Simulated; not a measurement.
`O=C([SiH3])[SiH](O)Cl` + `C[SiH2][GeH2][F]` → `C[SiH2][SiH](O)Cl` + `O=[C]([SiH3])[GeH2][F]`  (redistribution)

Calculated with an electronic-structure code (gas phase, PBE0-D4/def2-TZVP geometries, no zero-point term in ΔE). CCSD(T)/CBS is the MP2 limit (def2-TZVPP, def2-QZVPP) plus CCSD(T) − MP2 in def2-TZVPP, frozen cores. DFT in def2-TZVPP. For Ge outer-core shells are correlated without core-valence functions, which leaves a few kJ/mol of doubt a bond. Scalar relativity is left out up to krypton. One conformer a species, not always the lowest.

Is it downhill or uphill in electronic energy at CCSD(T)/CBS, and by how much? (Estimate.)

The program gave: Uphill: ΔE = +25.8 kJ/mol.

What do these levels give: PBE-D4, r2SCAN-D4, ωB97M-V, PBE, SCS-MP2/def2-TZVPP, HF/CBS(def2)? (Estimate.)

The calculation gave: PBE-D4 20.4, r2SCAN-D4 23.6, ωB97M-V 28.1, PBE 20.3, SCS-MP2/def2-TZVPP 24.4, HF/CBS(def2) 25.4 kJ/mol.

Largest T1 diagnostic among the species: 0.014.

Wall-clock times of runs on species here: CCSD(T)/def2-TZVPP single point (4 runs), 98 s to 5.1 min each. They ran on 4 threads of various Arm Neoverse and Intel Xeon processors. Shared hosts; development build.
